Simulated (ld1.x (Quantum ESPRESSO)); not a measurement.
Ge: PAW pseudisation with PBEsol, scalar-relativistic reference atom.

- Element: Ge (Z = 32)
- Generator: ld1.x (Quantum ESPRESSO) 7.5
- Type: PAW
- Functional: PBEsol
- Relativity: scalar-relativistic
- Frozen core: [Ne] 3s2
- Valence charge: 20
- Reference configuration: 3p6 3d10 4s2 4p2
- Partial waves: 4s (bound): rcut 0.45, rcutus 0.60 bohr; 4s channel at -0.2 Ry: rcut 0.45, rcutus 0.60 bohr; 3p (bound): rcut 1.00, rcutus 1.05 bohr; 4p (bound): rcut 1.00, rcutus 1.05 bohr; 3d (bound): rcut 0.75, rcutus 0.90 bohr; 3d channel at -1.7 Ry: rcut 0.75, rcutus 0.90 bohr
- Local potential: all-electron potential smoothed inside 0.75 bohr (lloc = -1)
- Core correction: a·sin(br)/r model core inside 0.30 bohr
- Augmentation charge: BESSEL, radius 0.40 bohr

All-electron outer shells of the reference configuration (PBEsol, scalar-relativistic, ld1.x):

| shell | level (eV) | outermost node (bohr) | outermost maximum (bohr) |
| --- | --- | --- | --- |
| 2p | -1198.08 | – | 0.14 |
| 3s | -168.12 | 0.26 | 0.54 |
| 3p | -115.43 | 0.23 | 0.54 |
| 3d | -29.31 | – | 0.50 |
| 4s | -11.74 | 0.77 | 1.75 |
| 4p | -3.90 | 0.82 | 2.22 |

**Question.** Does the generator finish with these settings?

**Answer.** No. ld1.x (Quantum ESPRESSO) 7.5 stopped with "run_pseudo: Errors in PS-KS equation": the pseudo-atom solver did not find the valence states with the expected number of nodes, which is the usual sign of a ghost state. The 4s radius of 0.60 bohr lies inside the outermost node of the all-electron wave at 0.77 bohr. Before that it printed "Warning: n=1, l=0 expected 0 nodes, found 1".

The run behind this lasted 0.81 s of wall time on one thread (processor not recorded).
